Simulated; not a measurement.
Molecule: CH7ClOSi2, charge 0, multiplicity 1. 
Coordinates optimised at B3LYP-D3(BJ)/def2-TZVP:
```
O
Si 1 1.6276
Si 1 1.6450 2 145.31
H 2 1.4749 1 109.50 3 -86.41
H 3 1.4778 1 107.52 2 170.67
H 3 1.4788 5 109.85 1 -119.71
H 3 1.4805 5 109.75 6 -120.44
C 2 1.8505 4 112.86 1 122.93
H 8 1.0912 2 110.61 4 177.27
H 8 1.0913 9 108.41 2 121.50
H 8 1.0923 9 108.45 10 117.59
Cl 2 2.0759 4 106.28 1 -117.24
```
Charge 0, spin multiplicity 1.

Wanted: atomisation energy (electronic, to ground-state atoms); the coupled-cluster value holds the core correlation from cc-pwCVTZ, in kcal/mol. Valence correlation only, unless marked. UHF or UKS for open shells. No spin-orbit coupling. Non-relativistic. CBS marks a two-point X^-3 extrapolation of the correlation energy; Hartree-Fock from the larger set.

Level to compare with: CCSD(T)/CBS(aug-cc-pV(T+d)Z,aug-cc-pV(Q+d)Z) plus the core term, 1030.2 kcal/mol. It is a level with limits of its own, and the differences hold the functionals' basis error too.

Question: Rank these functionals by how close they come to CCSD(T)/CBS(aug-cc-pV(T+d)Z,aug-cc-pV(Q+d)Z), closest first: BLYP/def2-TZVPD; SVWN5/def2-TZVPD; LC-wPBE/def2-TZVPD.

Answer: LC-wPBE/def2-TZVPD (range-separated hybrid, 1011.4 kcal/mol, difference -18.8), BLYP/def2-TZVPD (GGA, 994.9 kcal/mol, difference -35.3), SVWN5/def2-TZVPD (LDA, 1138.4 kcal/mol, difference 108.2)
